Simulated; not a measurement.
Basis-set extrapolation for C3H5F3O, SMILES `OC(F)(CF)CF` (PBE0-D4/def2-TZVP geometry, frozen core). Multiplicity 1, RHF reference.

|  | def2-TZVPP | def2-QZVPP |
| --- | --- | --- |
| HF | -489.900925 | -489.922342 |
| MP2 correlation | -1.482415 | -1.608025 |
| CCSD(T) correlation | -1.561212 | not run |

Energies in hartree. Use E(X) = E(∞) + A·exp(−7.88·√X) for Hartree–Fock and E(X) = E(∞) + B·X^(−2.97) for correlation, with X = 3 and 4, and add CCSD(T) minus MP2 of the smaller set to the MP2 limit.

What is the CCSD(T) energy at the basis-set limit?

HF limit: -489.922342 + (-0.021417) × 0.13774 = -489.92529. MP2 limit: -1.608025 + (-0.125610) × 0.74074 = -1.70107. Higher-order term: -1.561212 − (-1.482415) = -0.07880. Total: -491.70516 hartree, 638.1 kJ/mol below CCSD(T)/def2-TZVPP.

Wall times of runs on this molecule (12 atoms): PBE0-D4/def2-TZVPP single point, 3.2 s; CCSD(T)/def2-TZVPP single point, 8.4 min. They ran on 4 threads of Arm Neoverse V2. The hosts were shared, so the times are rough. The program was a development build.
